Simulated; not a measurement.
Neutral ytterbium, 70 electrons, occupied as [Xe] 4f14 6s2.

All-electron calculation, Dirac Kohn-Sham, LDA (Slater exchange, Perdew-Wang correlation), spin-unpolarised, spherical densities, finite nucleus; Fermi nuclear charge, rms radius 5.3108 fm. Program: a radial shooting solver on a logarithmic mesh with Libxc functionals.

Energy parts (eV):
| part | energy |
|---|---|
| total | -382745.42 |
| kinetic | 424970.92 |
| electron-nucleus | -950586.39 |
| Hartree | 150649.49 |
| exchange-correlation | -7779.45 |

Orbitals (lengths in bohr, moments of r in powers of bohr):
orbital  occ.  eigenvalue (eV)   <1/r>  small-component weight
1s1/2       2        -61096.42   80.55                6.89e-02
2s1/2       2        -10346.81   19.45                1.55e-02
2p1/2       2        -9874.095   19.43                1.55e-02
2p3/2       4        -8828.275   16.68                1.42e-02
3s1/2       2        -2331.552   7.126                5.02e-03
3p1/2       2        -2122.090   7.047                4.97e-03
3p3/2       4        -1900.186   6.341                4.58e-03
3d3/2       4        -1541.756   6.232                4.47e-03
3d5/2       6        -1493.226   6.061                4.36e-03
4s1/2       2        -458.0680   2.986                1.63e-03
4p1/2       2        -373.2705   2.878                1.54e-03
4p3/2       4        -322.8203   2.630                1.39e-03
4d3/2       4        -182.9541   2.408                1.21e-03
4d5/2       6        -173.7686   2.347                1.17e-03
5s1/2       2         -54.9815   1.107                3.25e-04
5p1/2       2         -32.0044  0.9670                2.52e-04
5p3/2       4         -25.8609  0.8768                2.13e-04
6s1/2       2          -4.0818  0.3250                2.98e-05
4f5/2       6          -3.9941   1.750                7.09e-04
4f7/2       8          -2.6746   1.713                6.86e-04

The highest occupied level is 4f7/2 at -2.675 eV. Summed over all electrons, <r^2> = 71.53 bohr^2, which gives a Langevin (diamagnetic) susceptibility term of -56.6 x 10^-6 cm^3/mol. The density falls to 0.001 e/bohr^3 at r = 5.02 bohr. The electron density at the nucleus is 1.023e+06 e/bohr^3.

The calculation behind this took 0.19 s of wall time on one thread (processor not recorded).
